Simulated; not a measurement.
Final energies of [Cl2HSi]+ in kcal/mol relative to the state "singlet", each level at its own relaxed geometry (unnamed code in def2-TZVP; open shells unrestricted; singlets unrestricted at PBE, unrestricted at r2SCAN, unrestricted at B3LYP (VWN5), unrestricted at PBE0). A star marks a level that ends at another structure (bonds, symmetry or shape) than PBE0. These are local relaxations, not a global search.

The multiplicity alone is fixed; the levels may sit in different spatial states of the open shells.

The structure taken as zero, at PBE0/def2-TZVP:

```xyz
4

Cl    -1.6901    -0.8524     0.0299
Si    -0.0004     0.1134    -0.0008
Cl     1.6960    -0.8411    -0.0177
H     -0.0055     1.5802    -0.0114
```
Charge +1, spin multiplicity 1.

```csv
state,ends at PBE0 as,PBE,r2SCAN,B3LYP (VWN5),PBE0
singlet,bonds of the start (C2v),0.0,0.0,0.0,0.0
triplet,bonds of the start (C1),73.5*,74.8*,79.6,79.1
```

* triplet, PBE: same bonds (Cs); against PBE0: Cl–Si 2.04/2.05 against 1.99/2.05 Å; sorted bond angles differing by up to 14°, perhaps another electronic state.
* triplet, r2SCAN: same bonds (Cs); against PBE0: sorted bond angles differing by up to 13°.
